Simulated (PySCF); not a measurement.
The aim was a calculation of CH3ClF2Si, singlet, at a GFN2-xTB geometry with PBE0/6-31G, IEF-PCM(water) in PySCF.

Here is a job for PySCF.
```python
from pyscf import gto, scf, dft, solvent

mol = gto.M(
    atom='''
C    -2.00608288   -0.15064608    0.14347043
Si   -0.14889896    0.13976483    0.19322609
F     0.42700016   -0.18147840    1.65185203
F     0.17387034    1.70442336    0.09267584
Cl    0.93538842   -0.83137338   -1.15744662
H    -2.25217555   -1.19716895    0.30036093
H    -2.43253363    0.14655901   -0.81057109
H    -2.50364558    0.42462156    0.92006401
''',
    basis='6-31g',
    verbose=4,
)

mf = dft.RKS(mol)
mf.xc = 'pbe0'
mf.PCM()
mf.kernel()
```

What the program printed (banner, timings and long lists left out):

```
PySCF version 2.14.0

[INPUT] verbose = 4
[INPUT] num. atoms = 8
[INPUT] num. electrons = 58
[INPUT] charge = 0
[INPUT] spin (= nelec alpha-beta = 2S) = 0
[INPUT] symmetry False subgroup None
[INPUT] Mole.unit = angstrom
[INPUT] Symbol           X                Y                Z      unit          X                Y                Z       unit  Magmom
[INPUT]  1 C     -2.006082880000  -0.150646080000   0.143470430000 AA   -3.790947226379  -0.284679832939   0.271119819674 Bohr   0.0
[INPUT]  2 Si    -0.148898960000   0.139764830000   0.193226090000 AA   -0.281378254633   0.264117250546   0.365144390221 Bohr   0.0
[INPUT]  3 F      0.427000160000  -0.181478400000   1.651852030000 AA    0.806913357545  -0.342944473524   3.121547935007 Bohr   0.0
[INPUT]  4 F      0.173870340000   1.704423360000   0.092675840000 AA    0.328567323785   3.220893350711   0.175131955964 Bohr   0.0
[INPUT]  5 Cl     0.935388420000  -0.831373380000  -1.157446620000 AA    1.767627933890  -1.571067995454  -2.187257115604 Bohr   0.0
[INPUT]  6 H     -2.252175550000  -1.197168950000   0.300360930000 AA   -4.255994973942  -2.262321440333   0.567599896220 Bohr   0.0
[INPUT]  7 H     -2.432533630000   0.146559010000  -0.810571090000 AA   -4.596822349494   0.276956389987  -1.531757364590 Bohr   0.0
[INPUT]  8 H     -2.503645580000   0.424621560000   0.920064010000 AA   -4.731204459178   0.802418454986   1.738668995969 Bohr   0.0

nuclear repulsion = 313.930956706156
number of shells = 35
number of NR pGTOs = 170
number of NR cGTOs = 59
basis = 6-31g
ecp = {}

******** <class 'pyscf.dft.rks.RKS'> ********
method = RKS
initial guess = minao
damping factor = 0
level_shift factor = 0
DIIS = <class 'pyscf.scf.diis.CDIIS'>
diis_start_cycle = 1
diis_space = 8
diis_damp = 0
SCF conv_tol = 1e-09
SCF conv_tol_grad = None
SCF max_cycles = 50
direct_scf = True
direct_scf_tol = 1e-13
XC library pyscf.dft.libxc version 7.1.2
    S. Lehtola, C. Steigemann, M. J. T. Oliveira, and M. A. L. Marques,  SoftwareX 7, 1–5 (2018)
XC functionals = pbe0
    C. Adamo and V. Barone,  J. Chem. Phys. 110, 6158 (1999)
    M. Ernzerhof and G. E. Scuseria,  J. Chem. Phys. 110, 5029 (1999)
radial grids:
    Treutler-Ahlrichs [JCP 102, 346 (1995); DOI:10.1063/1.469408] (M4) radial grids

becke partition: Becke, JCP 88, 2547 (1988); DOI:10.1063/1.454033
pruning grids: <function nwchem_prune>
grids dens level: 3
symmetrized grids: False
atomic radii adjust function: <function treutler_atomic_radii_adjust>
small_rho_cutoff = 0
Set gradient conv threshold to 3.16228e-05
Initial guess from minao.
tot grids = 110128
init E= -989.297255609159
  HOMO = -0.377463656216171  LUMO = -0.00190419038294043  gap/eV = 10.21949
cycle= 1 E= -988.651342837621  delta_E= 0.646  |g|= 0.793  |ddm|= 2.55
  HOMO = -0.312744293879626  LUMO = 0.00872732768896745  gap/eV = 8.74769
cycle= 2 E= -988.566537194363  delta_E= 0.0848  |g|= 1.13  |ddm|= 1.83
  HOMO = -0.361952853555148  LUMO = 0.012391423268111  gap/eV = 10.18643
cycle= 3 E= -988.782052498128  delta_E= -0.216  |g|= 0.0938  |ddm|= 0.988
  HOMO = -0.372613358276338  LUMO = 0.0133577386762758  gap/eV = 10.50281
cycle= 4 E= -988.784481024026  delta_E= -0.00243  |g|= 0.0174  |ddm|= 0.134
  HOMO = -0.369641111936131  LUMO = 0.0161523062067848  gap/eV = 10.49797
cycle= 5 E= -988.784550734999  delta_E= -6.97e-05  |g|= 0.0037  |ddm|= 0.0187
  HOMO = -0.369689646100028  LUMO = 0.0157084510798451  gap/eV = 10.48722
cycle= 6 E= -988.784554732706  delta_E= -4e-06  |g|= 0.00105  |ddm|= 0.00607
  HOMO = -0.369839613227464  LUMO = 0.0156297519508457  gap/eV = 10.48916
cycle= 7 E= -988.784555033936  delta_E= -3.01e-07  |g|= 0.000156  |ddm|= 0.00148
  HOMO = -0.369800139572987  LUMO = 0.0156582323812549  gap/eV = 10.48886
cycle= 8 E= -988.784555042534  delta_E= -8.6e-09  |g|= 2e-05  |ddm|= 0.000287
  HOMO = -0.369803418619  LUMO = 0.015656620285152  gap/eV = 10.48890
cycle= 9 E= -988.784555042638  delta_E= -1.04e-10  |g|= 2.2e-06  |ddm|= 2.59e-05
  HOMO = -0.369803365754801  LUMO = 0.0156566636999043  gap/eV = 10.48890
Extra cycle  E= -988.784555042638  delta_E= -2.27e-13  |g|= 3.02e-06  |ddm|= 4.49e-06
converged SCF energy = -988.784555042638
```

Task: Diagnose this run.

Result: mf.PCM() returns a new object, which wasn't kept. The run ends without an error, but with the wrong result: -988.78456 Eh against -988.79378 Eh for the correct input (5.79 kcal/mol). Mend: mf = mf.PCM().
```diff
 mf.xc = 'pbe0'
-mf.PCM()
+mf = mf.PCM()
+mf.with_solvent.method = 'IEF-PCM'
+mf.with_solvent.eps = 78.3553
 mf.kernel()
```
